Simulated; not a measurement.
`F[CH]([SiH3])[ZnH]` + `CNC` → `C[N](C)[ZnH]` + `FC[SiH3]` at 298.15 K and 1 bar (ligand exchange at a Zn–C bond).

Isolated molecules relaxed with PBE0-D4/def2-TZVP; ΔE leaves out vibrations. CBS: MP2 limit from def2 TZ/QZ plus the TZ coupled-cluster correction, frozen cores. Scalar relativity is left out up to krypton.

```json
{"species": "`F[CH]([SiH3])[ZnH]`", "CCSD(T)/CBS energy (Eh)": "-2208.26193", "H − E (kJ/mol)": "150.2", "S (J/(mol·K))": "342.8"}
{"species": "`CNC`", "CCSD(T)/CBS energy (Eh)": "-135.00321", "H − E (kJ/mol)": "256.9", "S (J/(mol·K))": "271.4"}
{"species": "`C[N](C)[ZnH]`", "CCSD(T)/CBS energy (Eh)": "-1913.37223", "H − E (kJ/mol)": "248.8", "S (J/(mol·K))": "323.5"}
{"species": "`FC[SiH3]`", "CCSD(T)/CBS energy (Eh)": "-429.90570", "H − E (kJ/mol)": "157.3", "S (J/(mol·K))": "287.8"}
```

H − E and S are ideal-gas, rigid-rotor, harmonic terms from PBE0-D4/def2-TZVP, for one conformer and one mirror image of each species. 1 Eh = 2625.50 kJ/mol, R = 8.31446 J/(mol·K).

Problem. By hand: ΔE, ΔH, ΔS and ΔG.

Solution. ΔE = (-1913.37223) + (-429.90570) − (-2208.26193) − (-135.00321) = -0.01279 Eh = -33.6 kJ/mol. Δ(H − E) = 248.8 + 157.3 − 150.2 − 256.9 = -1.0, so ΔH = -34.6 kJ/mol. ΔS = 323.5 + 287.8 − 342.8 − 271.4 = -2.9 J/(mol·K). ΔG = -34.6 − 298.15 × (-2.9)/1000 = -33.7 kJ/mol.

Problem. By hand: the equilibrium constant, and the temperature at which ΔG would vanish if ΔH and ΔS stayed fixed.

Solution. log₁₀ K = −ΔG/(RT ln 10) = 5.9. ΔG = 0 at ΔH/ΔS = 11931 K, far beyond where these terms or the molecules hold.

The number of gas molecules stays the same, so ΔS is small and ΔH decides. A doubt of 5 kJ/mol in ΔE shifts log₁₀ K by 0.9 here. Other conformers and mirror images would add mixing entropy, several J/(mol·K) or more a flexible species. These are equilibria of isolated gas molecules and say nothing of rates. Largest T1 diagnostic: 0.015 (customary marks: 0.02 for closed shells, 0.045 for open ones).

Wall-clock times of runs on species here (8 to 11 atoms): PBE0-D4/def2-TZVP relaxation (4 runs), 12 to 18 s each; PBE0-D4/def2-TZVP vibrational analysis (4 runs), 55 s to 2.2 min each. They ran on 2 to 4 threads of Arm Neoverse V2 (where recorded). Some hosts were shared, so the times are rough. The program was a development build.
